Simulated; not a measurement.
`C[N]=[V]([NH2])([OH])[OH]` + `[SiH3]C[AsH2]` → `C[SiH2]C[AsH2]` + `[NH]=[V]([NH2])([OH])[OH]`  (formal exchange of groups at a C–N bond)

Calculated with an electronic-structure code (gas phase, PBE0-D4/def2-TZVP geometries, no zero-point term in ΔE). CCSD(T)/CBS adds triple-zeta CCSD(T) − MP2 to the extrapolated MP2 energy (def2 sets, frozen cores). Functionals use def2-TZVPP. For As, V outer-core shells are correlated without core-valence functions, which leaves a few kJ/mol of doubt a bond. Scalar relativity is left out up to krypton. Each species was taken in one conformer, which may not be the lowest.

`C[N]=[V]([NH2])([OH])[OH]`:

Cartesian coordinates in Å:
```
C 1.375 1.614 -0.094
N 0.383 0.608 -0.054
V -0.782 -0.498 -0.020
N 0.121 -2.045 0.374
O -1.598 -0.606 -1.602
O -1.987 -0.110 1.236
H 1.173 2.396 0.648
H 1.420 2.084 -1.083
H 2.361 1.187 0.124
H 1.108 -2.162 0.529
H -0.377 -2.921 0.459
H -1.307 -0.144 -2.389
H -1.889 0.599 1.872
```

`[SiH3]C[AsH2]`:

Z-matrix (Å, degrees):
```
Si
C 1 1.867
H 1 1.487 2 109.7
H 1 1.491 2 111.7 3 120.3
H 1 1.487 2 109.7 3 -119.5
As 2 1.981 1 114.3 3 59.8
H 2 1.093 1 111.0 3 -60.9
H 2 1.093 1 111.0 3 -179.5
H 6 1.526 2 95.8 1 -45.9
H 6 1.526 2 95.8 1 46.2
```

`C[SiH2]C[AsH2]`:

Z-matrix (Å, degrees):
```
C
Si 1 1.870
H 1 1.093 2 110.8
H 1 1.093 2 111.2 3 120.1
H 1 1.092 2 110.7 3 -119.8
C 2 1.874 1 111.6 3 -59.6
H 2 1.491 1 109.9 3 179.8
H 2 1.491 1 109.8 3 61.5
As 6 1.979 2 112.6 1 -55.4
H 6 1.094 2 109.4 1 62.9
H 6 1.091 2 109.9 1 -178.7
H 9 1.524 6 96.5 2 -156.0
H 9 1.525 6 95.7 2 -63.3
```

`[NH]=[V]([NH2])([OH])[OH]`:

```xyz
10

N     0.861    1.207   -0.350
V    -0.074   -0.097   -0.239
N    -0.241   -0.374    1.560
O     0.678   -1.503   -1.025
O    -1.665    0.181   -0.982
H     1.443    2.020   -0.492
H    -0.789   -1.147    1.913
H     0.166    0.172    2.300
H     1.571   -1.494   -1.374
H    -1.950    1.035   -1.309
```

```tsv
level	ΔE (eV)
PBE-D4	-0.37
r2SCAN-D4	-0.42
ωB97X-V	-0.43
B2PLYP	-0.31
r2SCAN	-0.42
HF/def2-TZVPP	-0.37
CCSD/def2-TZVPP	-0.39
CCSD(T)/def2-TZVPP	-0.39
```

Question: What does CCSD(T)/CBS give? (Estimate.)

Answer: The calculation gave: -0.41 eV. The listed levels differ from it by 0.04, -0.01, -0.02, 0.10, -0.01, 0.04, 0.02, 0.02 eV.

Largest T1 diagnostic among the species: 0.030, so the coupled-cluster value is less sure than usual.

CCSD(T)/CBS has its own doubt, a few kJ/mol and more with outer-core shells, so smaller differences from it don't rank the levels.

Wall times of runs on species here (10 to 13 atoms): PBE-D4/def2-TZVPP single point (4 runs), 2.6 to 3.9 s each on 2 to 4 threads, plus one NVIDIA H100 GPU for one of the runs; r2SCAN-D4/def2-TZVPP single point (4 runs), 4.5 to 8.5 s each on 2 to 4 threads, plus one NVIDIA H100 GPU for one of the runs; PBE0-D4/def2-TZVP relaxation (4 runs), 27 to 48 s each on 2 to 4 threads, plus one NVIDIA H100 GPU for one of the runs; CCSD(T)/def2-TZVPP single point (4 runs), 11 s to 6.1 min each on 2 to 4 threads, plus one NVIDIA H100 GPU for one of the runs. They ran on various AMD EPYC and Arm Neoverse processors. The hosts and some GPUs were shared with other jobs. The program was a development build.
